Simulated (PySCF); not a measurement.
C₄H₂BrCl, SMILES C#C/C=C(/Cl)Br. Atoms are numbered in the order given.

```xyz
8

C      0.5679    -3.2796     0.0000
C      0.9246    -2.1140     0.0000
C      1.3863    -0.7820     0.0000
C      0.5922     0.3158     0.0000
Cl     1.2584     1.9033     0.0000
Br    -1.2836     0.2204     0.0000
H      0.2400    -4.3027     0.0000
H      2.4690    -0.6071     0.0000
```

Coordinates come from a r2SCAN-D4/def2-SVP optimisation. The structure was generated by enumeration; whether it is a known compound was not checked.

Calculation: PySCF with PBE/def2-TZVP.

ESP charges are fitted to the potential on shells at 1.4 to 2.0 van der Waals radii. Atomic charges (e):

| atom | IAO | ESP fit | Löwdin | meta-Löwdin |
|---|---|---|---|---|
| C1 | -0.22 | -0.43 | -0.07 | -0.19 |
| C2 | … | 0.01 | -0.11 | -0.03 |
| C3 | -0.19 | 0.12 | -0.21 | -0.15 |
| C4 | -0.10 | -0.24 | -0.73 | -0.04 |
| Cl5 | 0.04 | 0.03 | 0.43 | 0.02 |
| Br6 | … | 0.08 | 0.39 | 0.04 |
| H7 | … | 0.31 | 0.13 | 0.18 |
| H8 | … | 0.11 | 0.17 | 0.16 |

Q: Some entries are withheld; supply them. (An estimate is asked for; the answer gives what the named calculation found.)

A: 
- C2, IAO: -0.02
- Br6, IAO: 0.09
- H7, IAO: 0.21
- H8, IAO: 0.19

Computed Mayer and Wiberg (Löwdin basis) orders of the bonds:
| bond | Mayer | Wiberg |
|---|---|---|
| C1–C2 | 2.58 | 2.84 |
| C2–C3 | 1.35 | 1.40 |
| C3–C4 | 1.74 | 1.89 |
| C4–Cl5 | 1.11 | 1.76 |
| C4–Br6 | 1.15 | 1.67 |
| C1–H7 | 0.99 | 0.92 |
| C3–H8 | 0.92 | 0.79 |
